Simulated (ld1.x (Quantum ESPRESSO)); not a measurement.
Pseudopotential generation for Cf (Z = 98): TM, Wu–Cohen, scalar-relativistic.

ld1.x (Quantum ESPRESSO) 7.5 input, shortened:

```
&input
   title='Cf', zed=98., rel=1, dft='WC', iswitch=3,
   config='[Rn] 5f9 6d1 7s2 7p0'
 /
 &inputp
   pseudotype=2, tm=.true., lloc=0,
   nlcc=.true., new_core_ps=.true., rcore=0.95
 /
4
6P  2  1   6.00   0.00  2.05  2.05  0.0
6D  3  2   1.00   0.00  3.85  3.85  0.0
5F  4  3   9.00   0.00  1.40  1.40  0.0
6S  1  0   2.00   0.00  1.50  1.50  0.0
 &test
   configts(1)='5f9 6s2 6p6 6d1 7s2 7p0'
 /
```

Occupied shells without a wave of their own: 7s. They enter only through the test configuration that unscreens the potential, and ld1.x also counts them in the model core charge.

Estimate the cutoffs (Ry, on a coarse ladder) from which the occupation-weighted sum of valence levels, in a spherical-Bessel basis at the reference potential, stays within 10 and 1 mRy of its value at 400 Ry.

140 Ry and 200 Ry.

What does a ghost test show?

No extra level below or beside the all-electron valence levels (p, d, f, s tested).

Which valence shell sets the plane-wave cutoff?

5f: its level needs 140 Ry to come within 1 mRy, against 110 Ry for 6s.

Tests: 5f10 6s2 6p6 6d0 7s2 7p0; 5f10 6s2 6p6 6d0 7s1 7p0; 5f10 6s2 6p6 6d0 7s0 7p0; 5f10 6s2 6p6 6d0 7s0 7p2; 5f9 6s2 6p6 6d0 7s2 7p0; 5f10 6s2 6p6 6d1 7s0 7p0; 5f9 6s2 6p6 6d1 7s1 7p0. Which has the largest error in its energy relative to the reference configuration, and how large is it?

5f10 6s2 6p6 6d0 7s0 7p0, with -1406 meV (all-electron minus pseudo) on +13.86 eV.

ld1.x takes every shell without a wave as core, so the model core holds the 7s electrons as well and exchange and correlation see them twice. This cancels in the reference configuration, but the file is broken for other ones, and its errors say nothing about a proper core correction.

Run time: the run behind this took 8 s (wall time) on one thread (processor not recorded).
